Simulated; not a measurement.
Reactions of `F[Si]1([SiH3])BO1`.

Gas-phase electronic energies from the program, PBE0-D4/def2-TZVP geometries. CCSD(T)/CBS adds triple-zeta CCSD(T) − MP2 to the extrapolated MP2 energy (def2 sets, frozen cores). This one scheme is used for every species, atoms too. For atomizations the MP2-based limit and the directly extrapolated one differ by several kJ/mol either way, and by 10 to 25 for some Ge, Se and Sn compounds, so smaller differences from it don't rank the levels. Functionals use def2-TZVPP. Open shells (•) are unrestricted, without spin–orbit coupling. Spin–orbit coupling would lower the free atoms: a little for B, F, O, Si. For Ga outer-core shells are correlated without core-valence functions, so the limit isn't a true one: a few kJ/mol of doubt a bond, and 10 to 20 or more in all where bonds break to atoms. Scalar relativity is left out up to krypton. Each species was taken in one conformer, which may not be the lowest.

```csv
reaction,CCSD(T)/CBS(def2) (kJ/mol)
`F[Si]1([SiH3])BO1` + `OC1=CC1` → `[SiH3]OC1=CC1` + `F[SiH]1BO1`,-81
`F[Si]1([SiH3])BO1` + H₂ → `F[SiH]1BO1` + SiH₄,-18
`F[Si]1([SiH3])BO1` + CH₄ → `C[Si]1([SiH3])BO1` + H–F,135
`F[Si]1([SiH3])BO1` + `O[SiH2][SiH2][SiH3]` → `[SiH3][SiH]1BO1` + `O[SiH2][SiH2][SiH2]F`,13
`F[Si]1([SiH3])BO1` + `OC(O)(O)F` → `OC(O)(F)O[SiH3]` + `F[SiH]1BO1`,?
`F[Si]1([SiH3])BO1` + `CC(N)CO` → `C[Si]1([SiH3])BO1` + `NC(F)CO`,139
`F[Si]1([SiH3])BO1` + `CCB(O)O` → `F[SiH]1BO1` + `CCB(O)O[SiH3]`,?
`F[Si]1([SiH3])BO1` + `[OH][Ga]([OH])[F]` → `[OH][Ga]([F])[O][SiH3]` + `F[SiH]1BO1`,-96
`F[Si]1([SiH3])BO1` + H₂ → `[SiH3][SiH]1BO1` + H–F,113
`F[Si]1([SiH3])BO1` → B• + F• + 4 H• + O• + 2 Si•,?
```

Q: Fill in the missing values. (An estimate is asked.)

A: Computed: `F[Si]1([SiH3])BO1` + `OC(O)(O)F` → `OC(O)(F)O[SiH3]` + `F[SiH]1BO1`: -83.9 kJ/mol; `F[Si]1([SiH3])BO1` + `CCB(O)O` → `F[SiH]1BO1` + `CCB(O)O[SiH3]`: -85.5 kJ/mol; `F[Si]1([SiH3])BO1` → B• + F• + 4 H• + O• + 2 Si•: +3237.5 kJ/mol.

Largest T1 diagnostic: 0.017, for `[SiH3][SiH]1BO1`.

Wall times of runs on species here (2 to 15 atoms): PBE0-D4/def2-TZVPP single point (20 runs), 0.05 to 22 s each on 2 to 4 threads, plus one NVIDIA H100 GPU for one of the runs; PBE0-D4/def2-TZVP vibrational analysis (15 runs), 0.15 s to 4.5 min each on 2 to 4 threads. They ran on various AMD EPYC, Arm Neoverse and Intel Xeon processors (where recorded). Some hosts and some GPUs were shared, so the times are rough. The program was a development build.
